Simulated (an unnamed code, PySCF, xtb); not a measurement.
The group X on SiH2Cl-X is varied. All species are isolated molecules in the gas phase. One relaxed conformer stands for each flexible species; it need not be the lowest. Strings in code marks are SMILES.

Quantity: electronic energy of isomers of CH2ClNSi relative to `N#C[SiH2]Cl`, in kcal/mol.

Level 1: PBE-D3(BJ)/def2-TZVP // PBE0-D4/def2-TZVP (PySCF)
Level 2: HF/3-21G // PBE0-D4/def2-TZVP (PySCF)
Level 3: HF/def2-TZVPP // PBE0-D4/def2-TZVP (unnamed code)
Level 4: GFN2-xTB (xtb)

```tsv
species	level 1	level 2	level 3	level 4
`[C-]#[N+][SiH2]Cl`	4.73	-6.68	-5.03	1.59
```
